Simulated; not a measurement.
Removal energies from the bohrium ion Bh12+, [Hg] 5f13 6p2, by Delta-SCF beside the eigenvalue of the level emptied. Calculated with a radial shooting solver on a logarithmic mesh with Libxc functionals: scalar-relativistic Kohn-Sham, BLYP, spin-polarised, spherical densities, finite nucleus; Fermi nuclear charge, rms radius of each element as measured or else 0.836 A^(1/3) + 0.57 fm. Open shells are filled with parallel spins first.

removed from,final configuration,Delta-SCF (eV),-eigenvalue (eV)
6p,[Hg] 5f13 6p1,229.72,220.64
5f,[Hg] 5f12 6p2,238.78,225.98
6s,[Xe] 4f14 5d10 5f13 6s1 6p2,291.16,280.83
5d,[Xe] 4f14 5d9 5f13 6s2 6p2,413.25,399.33

Cost: 5 timed runs behind this took 0.42 s of wall time each, on one thread (processor not recorded).
